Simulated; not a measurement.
Task: The mean radii <r> (bohr) of the occupied orbitals of an atom or ion are listed with their occupations. All-electron calculation, scalar-relativistic Kohn-Sham, Wu-Cohen GGA, spin-polarised, spherical densities, finite nucleus; Fermi nuclear charge, rms radius of each element as measured or else 0.836 A^(1/3) + 0.57 fm. Program: a radial shooting solver on a logarithmic mesh with Libxc functionals.

orbital  occ.      <r>
1s          2  0.01457
2s          2  0.06121
2p          6  0.05640
3s          2   0.1579
3p          6   0.1611
3d         10   0.1463
4s          2   0.3440
4p          6   0.3687
4d         10   0.3843
4f         14   0.3877
5s          2   0.7317
5p          6   0.8255
5d         10   0.9959
6s          2    1.674
6p          6    2.096
7s          2    4.698

Name the element and its charge. Open shells, if any, are filled with parallel spins first.

Result: Z = 88, radium, charge 0: Ra in [Rn] 7s2. The 1s radius gives Z: for a bare nucleus <r> = (2 gamma + 1)/(2Z) with gamma = sqrt(1 - (Z/c)^2), 0.01439 bohr for Z = 88, and screening makes it slightly larger (0.01457 here). The occupations add up to 88, and the charge is Z minus that.

Timing: the calculation behind this took 0.42 s (wall time) on one thread (processor not recorded).
